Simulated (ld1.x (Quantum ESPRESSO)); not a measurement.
**Logarithmic derivatives: Ac (Z = 89), TM**

ld1.x (Quantum ESPRESSO) 7.5 input, shortened:

```
&input
   title='Ac', zed=89., rel=1, dft='PZ', iswitch=3,
   config='[Rn] 5f-2 6d1 7s2 7p0'
 /
 &inputp
   pseudotype=2, tm=.true., lloc=2,
   nlcc=.false.
 /
4
7S  1  0   2.00   0.00  3.20  3.20  0.0
7P  2  1   0.00   0.00  3.20  3.20  0.0
5F  4  3  -2.00  -0.15  3.80  3.80  0.0
6D  3  2   1.00   0.00  4.20  4.20  0.0
 &test
   configts(1)='6d1 7s2 7p0'
 /
```

The phase is arctan(r·u′/u) with u = r·R(r), unwrapped; energies in Ry, scanned from -2 to 5 Ry. A pole is an energy at which the radial function vanishes at the test radius. The pseudo phase is shifted by a multiple of π to meet the all-electron one at the reference energy, and phase errors are pseudo minus all-electron; the curves can meet again beyond the range given. Levels narrower than the energy grid can be missing from the lists of poles.

For each channel, where are the poles, and over which energies does the pseudopotential scatter like the atom?

```csv
channel,radius (bohr),reference energy (Ry),"poles, all-electron","poles, pseudo",unbroken range about the reference energy with phases within 0.05 rad,phase error 1 Ry above the reference energy (rad)
s,4.56,-0.30,"0.25, 3.28","-0.53, 0.28, 2.82",-0.4 to 1.4,+0.013
p,4.56,-0.09,"-1.47, 1.00, 4.31","0.06, 1.47",-1.4 to 0.0,-3.055
d,4.56,-0.17,"0.05, 2.30","0.05, 2.21",below 0.9,-0.022
f,4.56,-0.15,"0.04, 1.64, 4.36","0.05, 1.96",below -0.1,+0.431
```

Note: ghost states, extra bound levels that the all-electron valence spectrum of the same l lacks: p at -148.3 eV, s at -7.2 eV. A true bound ghost makes a file unfit for plane-wave use.

Phases in the d channel:

```
E (Ry)  all-electron  pseudo
 -2.00         1.409   1.409
 -1.52         1.382   1.382
 -1.04         1.333   1.333
 -0.56         1.179   1.179
 -0.08        -1.376  -1.376
  0.40        -1.792  -1.794
  0.88        -2.470  -2.507
  1.36        -4.384  -4.406
  1.84        -4.627  -4.638
  2.32        -4.716  -4.729
  2.80        -4.784  -4.809
  3.28        -4.884  -4.968
  3.76        -5.295  -6.702
  4.24        -7.459  -7.666
  4.72        -7.722  -7.781
```

Run time: the calculation behind this took 2.2 s of wall time on one thread (processor not recorded).
